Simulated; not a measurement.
Relaxation of CH₄AlFLiO (9 atoms, charge 1, multiplicity 1), to a largest force component of 0.015 eV/Å in at most 40 steps.

Method: RKS revPBE/6-31G.

```xyz
9
Properties=species:S:1:pos:R:3:forces:R:3
Li -0.197 3.353 2.358 0.09 0.32 0.34
Al -0.405 1.470 0.666 1.25 0.67 1.90
F -1.461 1.350 -0.595 -1.83 -0.20 -2.18
O 0.436 -0.198 0.322 0.39 0.11 0.50
C 0.172 -1.189 -0.711 -0.62 -0.81 -1.30
H 1.167 -0.525 0.863 0.68 0.05 0.77
H -0.658 -0.812 -1.306 -0.20 0.12 -0.12
H 1.051 -1.311 -1.342 0.34 0.03 -0.16
H -0.105 -2.138 -0.253 -0.10 -0.29 0.24
```

Question: Where does it end, and by what steps?

Answer: The forces met the threshold. Limits of this set-up: no polarisation functions, the dipole of an ion depends on the origin. After 5 steps the energy has fallen by 0.291 eV; Li1 moved furthest, 0.18 Å.

```json
{"step": "0", "energy less start (eV)": "0.0000", "largest force component (eV/Å)": "2.176", "accepted": "yes"}
{"step": "1", "energy less start (eV)": "-0.2128", "largest force component (eV/Å)": "1.292", "accepted": "yes"}
{"step": "2", "energy less start (eV)": "-0.2878", "largest force component (eV/Å)": "0.170", "accepted": "yes"}
{"step": "3", "energy less start (eV)": "-0.2906", "largest force component (eV/Å)": "0.042", "accepted": "yes"}
{"step": "4", "energy less start (eV)": "-0.2908", "largest force component (eV/Å)": "0.016", "accepted": "yes"}
{"step": "5", "energy less start (eV)": "-0.2908", "largest force component (eV/Å)": "0.006", "accepted": "yes"}
```

```xyz
9
Properties=species:S:1:pos:R:3
Li -0.112 3.432 2.491
Al -0.470 1.513 0.638
F -1.554 1.293 -0.715
O 0.463 -0.210 0.347
C 0.172 -1.227 -0.746
H 1.201 -0.501 0.930
H -0.657 -0.795 -1.316
H 1.074 -1.333 -1.363
H -0.116 -2.172 -0.266
```

Whether the end is a true minimum wasn't checked by a vibrational analysis.

The run took 7.6 s on 1 thread of AMD EPYC 9R45 96-Core Processor (Zen 5), with other jobs on the host, peak memory 0.2 GiB.
